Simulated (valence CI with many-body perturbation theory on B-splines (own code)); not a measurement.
Results of a calculation; reference values are marked as such.
**Fm19+: magnetic and hyperfine properties of the levels**

Method: relativistic CI+MBPT: three valence electrons over a frozen Dirac-Fock core [Xe] 4f14 5d10, a basis of 8 s, 8 p, 9 d, 9 f, 6 g, 3 h, 2 i functions for each j, with the one-electron correlation potential Σ1, the two-electron term Σ2, the three-electron term Σ3, Breit, model QED; selected CI, second order for the rest, scaled by the run's own slope (own B-spline code, finite nucleus).

No measured levels were compared; by estimate terms of the open shell hold to a few per cent of their energy, and close levels can change places; configurations with another count of f electrons can be misplaced by thousands of cm⁻¹. Core correlation moves these levels by up to 16000 cm⁻¹, and in measured spectra 5 to 20 % of such shifts remained as error; rates that hang on mixing are uncertain with them.

A/g_I is the dipole constant over the nuclear g factor μ/I (μ in nuclear magnetons, uniformly magnetised nucleus), B/Q the quadrupole constant per barn. Both hold the static response of the core; the bare values leave it out. Large factors of s and p1/2 electrons are usually good to 5 to 10 %; those of open d and f shells near neutrality can be off by tens of per cent, and small factors of p3/2, d and f electrons come from cancelling terms and can be off by a factor of two or in sign, in half-filled shells by more. B is blank for J = 1/2, where it vanishes, and for nearly pure S terms. Energies count from the lowest level.

Levels are named by their leading jj configuration (3d3/2^4 stands for four electrons in 3d with j = 3/2), which in mixed levels can hold well under half, so a name can repeat and another be missing. Letters in brackets count levels of one name in rising energy.

```tsv
Level	E (cm⁻¹)	g	A/g_I (MHz)	A/g_I bare	B/Q (MHz/b)	B/Q bare
(5f5/2 6s^2) J=5/2	0	0.855	2000	2250	3960	3020
(5f7/2 6s^2) J=7/2	26235	1.141	1360	1760	4680	3280
(6s^2 6p1/2) J=1/2	88246	0.664	240000	227000		
(5f5/2^2 6s) J=7/2	155840	0.692	-72100	-68000	3170	2380
(5f5/2^2 6s) J=9/2	162460	0.985	61200	58000	3170	2350
(5f5/2^2 6s) J=3/2	166290	0.470	-132000	-125000	-1160	-826
(5f5/2^2 6s) J=5/2	171410	1.047	107000	101000	-1560	-1130
(5f5/2 5f7/2 6s) J=11/2 [a]	181860	1.127	53600	51100	4030	2790
(5f5/2 5f7/2 6s) J=9/2 [a]	185580	1.113	22700	22100	1680	1100
(5f5/2 5f7/2 6s) J=7/2 [a]	186040	1.186	47200	45200	-545	-514
(5f5/2 5f7/2 6s) J=9/2 [b]	193570	1.026	10600	10400	2510	1800
(5f5/2 5f7/2 6s) J=5/2 [a]	195580	1.029	-34600	-32100	-984	-794
(5f5/2 5f7/2 6s) J=7/2 [b]	196180	0.969	-30300	-28200	248	198
(5f5/2 5f7/2 6s) J=13/2	197090	1.206	52900	50700	5450	3700
(5f5/2^2 6s) J=1/2	198160	2.476	572000	543000		
(5f5/2 5f7/2 6s) J=3/2 [a]	207350	1.371	17400	17400	1490	995
(5f5/2 5f7/2 6s) J=5/2 [b]	207730	1.262	106000	101000	-2090	-1560
(5f5/2 5f7/2 6s) J=11/2 [b]	209580	1.010	-43800	-40700	6620	4660
(5f5/2 5f7/2 6s) J=3/2 [b]	214900	1.213	58300	55500	-1160	-807
(5f7/2^2 6s) J=9/2	215600	1.194	75300	71500	97.8	129
(5f7/2^2 6s) J=13/2	222240	1.099	53400	50600	8190	5880
(5f7/2^2 6s) J=7/2	225580	1.083	-66700	-62100	-795	-596
(5f5/2 5f7/2 6s) J=1/2	225610	0.918	-119000	-113000		
(5f7/2^2 6s) J=11/2	227000	1.005	-48200	-45100	6580	4670
(5f7/2^2 6s) J=5/2	232730	1.229	102000	97000	-1630	-1120
(5f5/2 6s 6p1/2) J=5/2 [a]	236620	0.821	-8390	-7570	1590	1090
(5f7/2^2 6s) J=3/2	243700	1.187	-122000	-114000	-2320	-1670
(5f5/2 6s 6p1/2) J=7/2	252600	1.016	120000	114000	-3490	-3880
(5f5/2 6s 6p1/2) J=3/2	259160	0.646	-175000	-165000	-796	-1100
(5f5/2 6s 6p1/2) J=5/2 [b]	260610	1.080	84000	79600	6870	5860
(5f7/2 6s 6p1/2) J=7/2 [a]	266830	1.246	43600	41700	2140	906
(5f7/2^2 6s) J=1/2	273120	1.943	671000	633000		
(5f7/2 6s 6p1/2) J=9/2	283690	1.198	102000	96300	-5910	-6570
(5f7/2 6s 6p1/2) J=5/2	288240	1.036	-114000	-107000	-579	-1380
(5f7/2 6s 6p1/2) J=7/2 [b]	290490	1.038	-1160	-525	7950	6390
(5f5/2^3) J=9/2	333180	0.785	3260	2690	673	554
(5f5/2^3) J=3/2	350700	0.764	2520	1880	-363	-338
(5f5/2^2 5f7/2) J=11/2 [a]	353840	0.975	1830	2020	1280	866
(6s^2 6p3/2) J=3/2	358040	1.333	11500	10000	29800	27200
(6s 6p1/2^2) J=1/2	359060	2.164	686000	647000
```

Run time: the run behind this took 2.7 min of wall time on one thread of Intel Xeon at 2.3 GHz. The host was shared with other jobs.
